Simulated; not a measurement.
Values are calculated unless marked as measured or tabulated.
Species: Te2+. Configuration: [Kr] 4d10 5s2 5p1 6s1 (not the ground configuration).

Level of theory: non-relativistic Kohn-Sham, OLYP, spin-unpolarised, spherical densities, point nucleus; relativity is left out, which matters for an element this heavy (a radial shooting solver on a logarithmic mesh with Libxc functionals).

Energy parts (eV):
part                       energy
total                 -180003.255
kinetic                179944.441
electron-nucleus      -426340.749
Hartree                 71096.610
exchange-correlation    -4703.558

Orbitals (lengths in bohr, moments of r in powers of bohr; <r^-3> diverges for s and p1/2; r(max) is where P^2 peaks):
orbital  occ.  eigenvalue (eV)      <r>  <r^-3>   r(max)
1s          2        -30418.83  0.02924       -  0.01937
2s          2        -4576.776   0.1260       -   0.1071
2p          6        -4296.807   0.1074    4602  0.08372
3s          2        -928.5010   0.3356       -   0.3056
3p          6        -811.5139   0.3261   855.5   0.2920
3d         10        -594.4489   0.2966   138.4   0.2382
4s          2        -176.5188   0.7938       -   0.7277
4p          6        -136.1883   0.8322   162.5   0.7492
4d         10         -67.9301   0.9548   19.66   0.8060
5s          2         -34.3917    1.999       -    1.796
5p          1         -24.9249    2.286   20.01    2.015
5d          0         -12.3362    3.331   1.463    2.812
6s          1         -11.6661    4.547       -    4.276
6p          0          -9.1994    5.274   4.229    4.873

The highest occupied level is 6s at -11.666 eV. The configuration is held as typed, so some empty levels lie below it. Virial ratio -V/T = 2.00033.

Timing: the run behind this took 0.15 s (wall time) on one thread (processor not recorded).
